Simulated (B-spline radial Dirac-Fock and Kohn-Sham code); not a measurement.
## Relativistic shifts of the levels of Am⁸³⁺

System: americium as Am⁸³⁺ in the configuration [Ne] 3s2.

Both columns are ΔSCF binding energies of the configuration average from an atomic code on a B-spline grid: non-relativistic Hartree-Fock with a point nucleus, and Dirac-Fock with a finite nucleus and the Coulomb interaction alone, averaged over the two j levels with weights 2j+1.

```csv
shell,Hartree-Fock (eV),Dirac-Fock (eV),shift (eV),shift (%)
1s,116207.3,134437.9,+18230.58,+15.69
2s,26696.9,32070.1,+5373.19,+20.13
2p,26173.9,28229.6,+2055.76,+7.85
3s,11320.2,13032.5,+1712.31,+15.13
```

Relativity binds 1s, 2s, 2p, 3s more strongly, among those listed most of all 2s in relative terms.

Values without a named source are computed, but for edge energies of neutral atoms, which are taken from tables.
